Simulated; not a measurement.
Mg I, configuration [Ne] 3s2.

All-electron calculation, scalar-relativistic Kohn-Sham, TASK exchange with Perdew-Wang LDA correlation, spin-polarised, spherical densities, finite nucleus; meta-GGA in the generalised Kohn-Sham scheme; Fermi nuclear charge, rms radius 3.057 fm. Program: a radial shooting solver on a logarithmic mesh with Libxc functionals.

Energy parts (Ry):
| part | energy |
|---|---|
| total | -400.73249 |
| kinetic | 400.73404 |
| electron-nucleus | -960.17016 |
| Hartree | 191.58003 |
| exchange-correlation | -32.87640 |

Orbitals (lengths in bohr, moments of r in powers of bohr):
\begin{tabular}{lrrr}
orbital & occ. & eigenvalue (Ry) & <r^2> \\ \hline
1s & 2 & -93.41072 & 0.02313 \\
2s & 2 & -6.23065 & 0.5817 \\
2p & 6 & -3.64753 & 0.5966 \\
3s & 2 & -0.37026 & 12.59 \\
\end{tabular}

The highest occupied level is 3s at -5.038 eV. For comparison, the ionisation energy in NIST's Atomic Spectra Database is 7.646 eV (measured). In exact Kohn-Sham theory the highest level is minus the ionisation energy, but local and semilocal functionals leave it too shallow, through self-interaction and a potential that decays too fast; potentials with the right tail come closer. The electron density at the nucleus is 1160 e/bohr^3 (large components only). Summed over all electrons, <r^2> = 29.97 bohr^2, which gives a Langevin (diamagnetic) susceptibility term of -23.7 x 10^-6 cm^3/mol.

Empty levels of this run are not shown, since the potential may be unsettled where no density lies.

The run behind this took 1.4 s on one thread (processor not recorded).
